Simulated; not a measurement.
Species: Sn4+. Configuration: [Ar] 3d10 4s1.5 4p6 4d10 4f0.5 (fractional occupations, a model configuration). All-electron calculation, scalar-relativistic Kohn-Sham, PBE, spin-polarised, spherical densities, point nucleus; open shells are filled with parallel spins first (spin-orbit coupling, left out, can overturn this in heavy ions). Program: a radial shooting solver on a logarithmic mesh with Libxc functionals.

Local quantities along the radius. ELF = 1/(1 + alpha^2) is the electron localisation function; alpha = (tau - tau_W)/tau_unif compares the Pauli kinetic energy density with that of the uniform gas (summed over spins). tau is taken from the large components.

```
   r/bohr * ELF (the largest magnitude, 0.999, reaches the edge; | marks zero)
  0.00134 |                                                      *
 0.001802 |                                                      *
 0.002403 |                                                      *
  0.00323 |                                                      *
 0.004309 |                                                      *
 0.005747 |                                                      *
 0.007726 |                                                      *
  0.01031 |                                                      *
  0.01385 |                                                     *
  0.01848 |                                                   *
  0.02484 |                                           *
  0.03314 |                         *
   0.0442 |                *
  0.05942 |                          *
  0.07925 |                                       *
   0.1066 |                                      *
   0.1421 |                      *
   0.1895 |                   *
   0.2548 |                                     *
   0.3399 |                                        *
    0.457 |                *
   0.6095 |               *
   0.8129 |                                        *
    1.093 |                                      *
    1.458 |                     *
     1.96 |   *
    2.614 *
    3.514 *
    4.687 *
    6.252 *
    8.405 *
```

On this mesh the ELF has minima near r = 0.044, 0.16, 0.53 bohr, which separate the shells, and maxima near 0.092 (0.76), 0.29 (0.76), 0.95 (0.76).

Self-consistent cycle (total energy in hartree, residual of the potential): 1: -6157.404432, 1e+01; 2: -6167.442080, 7e+00; 3: -6170.785513, 6e-01; 4: -6170.817386, 6e-01; 5: -6170.847075, 5e-02; 6: -6170.848288, 1e-02; 7: -6170.848347, 1e-03; 8: -6170.848350, 3e-04; 9: -6170.848349, 4e-06; 10: -6170.848349, 2e-06; 11: -6170.848349, 4e-07; 12: -6170.848349, 1e-07; 13: -6170.848349, 1e-08; 14: -6170.848349, 5e-09.

Time and hardware: the calculation behind this needed 0.23 s (wall time) on one thread (processor not recorded).
